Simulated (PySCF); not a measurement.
These are PySCF 2.14.0 with PBE0-D3(BJ)/def2-TZVP values and carry that method's errors. Gas-phase values, no solvent. One relaxed conformer stands for a flexible species; it need not be the lowest. Delta-SCF ions had no search for a lower state. Excitations are Tamm–Dancoff values on a coarser integration grid. The basis has no diffuse functions, so Rydberg states are missing or too high.

Reference species (SMILES): `[SiH3]CC=C` (C–C–C–Si torsion 106°) (neutral, multiplicity 1).

```yaml
T1 excitation (TDA): 4.24 eV
vertical ionisation energy (Delta-SCF): 9.24 eV
HOMO: -7.20 eV
```

Changed species: `[SiH3]C1CC1`.

Predict the effect on the T1 excitation (TDA), vertical ionisation energy (Delta-SCF) and HOMO.

the T1 excitation (TDA) rises by 3.33 eV, to 7.57 eV; the vertical ionisation energy (Delta-SCF) rises by 1.13 eV, to 10.37 eV; the HOMO falls by 1.11 eV, to -8.31 eV.
